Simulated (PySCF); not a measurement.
CH5FSSi (SMILES CS[SiH2]F), singlet, at a GFN2-xTB geometry.

The PySCF input:
```python
from pyscf import gto, scf, cc

mol = gto.M(
    atom='''
Si    1.149020   -0.095356   -0.121109
F     0.851711    0.653034   -1.515178
S    -0.610440    0.042177    1.078717
C    -1.869871   -0.457805   -0.143819
H     1.410031   -1.463773   -0.524560
H     2.184104    0.642519    0.558963
H    -2.834525   -0.332994    0.335869
H    -1.802274    0.181822   -1.017699
H    -1.722744   -1.497905   -0.417009
''',
    basis='def2-svp',
    charge=0,
    spin=0,
    verbose=4,
    max_memory=1800,
)

mf = scf.RHF(mol)
mf.kernel()

mycc = cc.CCSD(mf, frozen=12)
mycc.kernel()
print('E(CCSD) = %.10f' % mycc.e_tot)
```

Problem. What coupled-cluster correlation energy (without the perturbative part) does CCSD/def2-SVP in PySCF give?

Solution. -0.6036 Eh

Problem. What is the computed number of basis functions (CCSD/def2-SVP)?

Solution. 89

Problem. Predict the nuclear repulsion energy from CCSD/def2-SVP.

Solution. 226.8533 Eh

Problem. Predict the T1 diagnostic from CCSD/def2-SVP.

Solution. 0.011
